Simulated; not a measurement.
# A rate constant, worked out

An elementary step of C2H8AlN, singlet (CH₅Al ([CH3][AlH2]) + CH₃N ([CH2][NH]) → C₂H₈AlN ([CH3][CH2][NH][AlH2]); Al–C broken or loosened, Al–N, C–C formed or tightened). The start structure is the complex of the reactants, bound by 1.25 eV, and the electronic barrier above it is 1.264 eV by CCSD(T) at an estimated basis limit (MP2 extrapolated from triple and quadruple zeta, plus CCSD(T) − MP2 in triple zeta). Computed with an electronic-structure code (basis: def2-TZVPP and def2-QZVPP); correlated methods freeze the cores. Extrapolation: Hartree–Fock as exp(−7.88 √X), correlation as X^−2.97. Harmonic wavenumbers at PBE0-D4/def2-TZVP, in cm⁻¹:

Start: 104, 137, 145, 278, 278, 397, 406, 565, 567, 622, 725, 731, 768, 1110, 1112, 1127, 1213, 1406, 1448, 1453, 1479, 1736, 1821, 1841, 3020, 3095, 3098, 3112, 3219, 3523.

Saddle: 365i, 187, 201, 403, 443, 446, 514, 546, 620, 688, 728, 746, 789, 984, 1091, 1152, 1230, 1319, 1380, 1434, 1459, 1538, 1912, 1922, 2995, 3107, 3120, 3176, 3197, 3533.

Q: Work out the transition-state-theory rate constant at 300 K from these numbers alone (harmonic vibrations; rotation, path degeneracy and anharmonicity left out), and the Wigner tunnelling factor. Use 1 cm⁻¹ = 1.2398 × 10⁻⁴ eV and k_B = 8.617 × 10⁻⁵ eV/K.

A: Zero-point energies, half the sums: start 40536/2 cm⁻¹ = 2.5129 eV; saddle, real modes only, 40860/2 cm⁻¹ = 2.5330 eV.
Barrier with zero-point energy: 1.264 + 2.5330 − 2.5129 = 1.2841 eV.
k_BT = 0.02585 eV, so the barrier is 49.67 k_BT.
Vibrational partition functions from the zero-point level, ln q = −Σ ln(1 − exp(−hν/k_BT)): start 3.581, saddle 1.777.
k = (k_BT/h) exp(ln q‡ − ln q) exp(−E0/k_BT), with log₁₀(k_BT/h in s⁻¹) = 12.80: log₁₀ k = 12.80 + (-1.804 − 49.67)/2.3026 = -9.55, so k ≈ 3 × 10^(-10) s⁻¹.
Wigner factor: 1 + (hν‡/k_BT)²/24 = 1 + (1.75)²/24 = 1.13. A change of 1 kcal/mol (0.043 eV) in the barrier would change k by a factor of 5.4 at this temperature.

T1 diagnostic: at most 0.016.

Labels in which every atom is bracketed show which atoms are joined, not bond orders.

For scale, one of the runs: CCSD(T)/def2-TZVPP, 247 basis functions, launched by `dft run in.yaml --threads 4 --pin off --events-out ev --progress --plain --max-ram 9574MiB`. Time: 78 s of wall clock on 4 CPU threads of an Arm Neoverse V2; the host was shared. Peak host memory: 5 GiB.
